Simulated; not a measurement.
Reaction (ligand exchange at the Si–C bond): `O[SiH2]CC[SiH3]` + `C=CCN` → `C=CCN[SiH3]` + `CC[SiH2]O`

Computed with an electronic-structure code on PBE0-D4/def2-TZVP structures; ΔE is electronic, products minus reactants. CBS: MP2 limit from def2 TZ/QZ plus the TZ coupled-cluster correction, frozen cores. Functionals use def2-TZVPP. Each species was taken in one conformer, which may not be the lowest.

`O[SiH2]CC[SiH3]`:

Cartesian coordinates in Å:
```
O -1.397 1.371 1.294
Si -1.822 0.291 0.121
C -0.579 -1.093 -0.099
C 0.743 -0.716 -0.779
Si 1.863 0.447 0.179
H -0.632 1.924 1.126
H -3.121 -0.274 0.561
H -1.989 0.979 -1.194
H -1.090 -1.868 -0.685
H -0.394 -1.539 0.885
H 1.337 -1.616 -0.981
H 0.554 -0.261 -1.759
H 3.173 0.587 -0.509
H 2.087 -0.046 1.564
H 1.268 1.815 0.275
```

`C=CCN`:

Cartesian coordinates in Å:
```
C 1.285 -0.315 1.309
C 0.214 0.218 0.743
C -0.507 -0.352 -0.433
N -0.597 0.628 -1.512
H 1.754 0.135 2.176
H 1.734 -1.225 0.923
H -0.205 1.135 1.156
H -1.493 -0.713 -0.093
H 0.040 -1.224 -0.803
H -1.143 0.255 -2.278
H -1.081 1.458 -1.188
```

`C=CCN[SiH3]`:

```xyz
14

C    -2.564    0.034    0.378
C    -1.300   -0.364    0.355
C    -0.129    0.538    0.586
N     0.796    0.570   -0.532
Si    2.212   -0.396   -0.629
H    -2.824    1.068    0.589
H    -3.383   -0.651    0.193
H    -1.062   -1.402    0.131
H     0.426    0.200    1.470
H    -0.487    1.548    0.817
H     0.361    0.867   -1.392
H     3.024   -0.169    0.597
H     1.978   -1.870   -0.719
H     2.954    0.026   -1.844
```

`CC[SiH2]O`:

Cartesian coordinates in Å:
```
C -1.318 -0.616 -0.394
C -0.165 0.273 -0.856
Si 1.042 0.699 0.504
O 1.745 -0.644 1.164
H -1.887 -0.146 0.413
H -0.953 -1.577 -0.023
H -2.018 -0.828 -1.206
H 0.387 -0.209 -1.671
H -0.548 1.216 -1.265
H 0.319 1.463 1.564
H 2.162 1.516 -0.027
H 1.232 -1.147 1.797
```

```json
{"level": "LDA (SPW92)", "ΔE (kJ/mol)": "-53.9"}
{"level": "CCSD(T)/def2-TZVPP", "ΔE (kJ/mol)": "-60.2"}
```

Task: What does CCSD(T)/CBS give? (An estimate is asked.)

Result: The calculation gave: -60.5 kJ/mol. The listed levels differ from it by 6.6, 0.3 kJ/mol.

Task: What do rigid-rotor, harmonic-oscillator terms from PBE0-D4/def2-TZVP frequencies (298.15 K, 1 bar) make of the CCSD(T)/CBS value? (Best estimate.)

Result: Computed: ΔZPE = -1.0 kJ/mol, ΔH = -60.6 kJ/mol, ΔS = 12 J/(mol·K), ΔG = -64.3 kJ/mol.

Largest T1 diagnostic among the species: 0.011.

In def2-TZVPP, CCSD(T) changes the Hartree–Fock value by +16.1 kJ/mol (the triples alone add +2.1 kJ/mol) and MP2 changes it by +12.9 kJ/mol. Leaving LDA and LC-ωPBE aside and taking each functional with its dispersion term where it has one, the values, not all of them listed here, spread over 12.1 kJ/mol, from B2PLYP to PBE-D4. From BLYP to BHLYP (50 % exact exchange), in def2-TZVPP and without D4, ΔE moves by −4.8 kJ/mol.

CCSD(T)/CBS has its own doubt, a few kJ/mol and more with outer-core shells, so smaller differences from it don't rank the levels.

Wall-clock times of runs on species here (11 to 15 atoms): PBE0-D4/def2-TZVPP single point (4 runs), 1.3 to 4.2 s each on 2 to 4 threads, plus one NVIDIA H100 GPU for one of the runs; PBE-D4/def2-TZVPP single point (4 runs), 1.2 to 4 s each on 2 to 4 threads, plus one NVIDIA H100 GPU for one of the runs; LC-wPBE/def2-TZVPP single point (2 runs), 3.5 to 7 s each on 2 to 4 threads, plus one NVIDIA H100 GPU for one of the runs; PBE0-D4/def2-TZVP relaxation (4 runs), 13 to 67 s each on 2 to 4 threads, plus one NVIDIA H100 GPU for one of the runs; CCSD(T)/def2-TZVPP single point (4 runs), 15 s to 5.4 min each on 2 to 4 threads, plus one NVIDIA H100 GPU for one of the runs; PBE0-D4/def2-TZVP vibrational analysis (4 runs), 65 s to 4.2 min each on 2 to 4 threads, plus one NVIDIA H100 GPU for one of the runs. They ran on AMD EPYC 7R13 or Intel Xeon Platinum 8581C (where recorded). Some hosts and some GPUs were shared, and the program was a development build.
